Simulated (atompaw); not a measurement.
**PBEsol PAW (atompaw) dataset for In (Z = 49), scalar-relativistic all-electron reference.**

| Quantity | Value |
| --- | --- |
| Element | In (Z = 49) |
| Generator | atompaw 4.2.0.5 |
| Type | PAW |
| Functional | PBEsol |
| Relativity | scalar-relativistic |
| Frozen core | [Kr] 4d10 |
| Valence charge | 3 |
| Reference configuration | 5s1.5 5p1.5 |
| Partial waves | 5s (bound): rc 1.65 bohr; 5s channel at 1 Ry: rc 1.65 bohr; 5p (bound): rc 3.00 bohr; 5p channel at 1.6 Ry: rc 3.00 bohr |
| Local potential | troulliermartins scheme with l = 2 at 0 Ry, radius 2.10 bohr |
| Core correction | smooth core density matched at 2.75 bohr |
| Augmentation charge | sinc compensation charge, radius 2.65 bohr; PAW radius 3.00 bohr; waves and projectors: custom polynom gramschmidtortho |

Does the generator finish with these settings?

No. atompaw 4.2.0.5 stopped with "atompaw: The overlap operator has at least one negative eigenvalue!": the overlap operator built from these waves and projectors is not positive definite.

The atompaw run behind this lasted 2.4 s of wall time on one thread (processor not recorded).
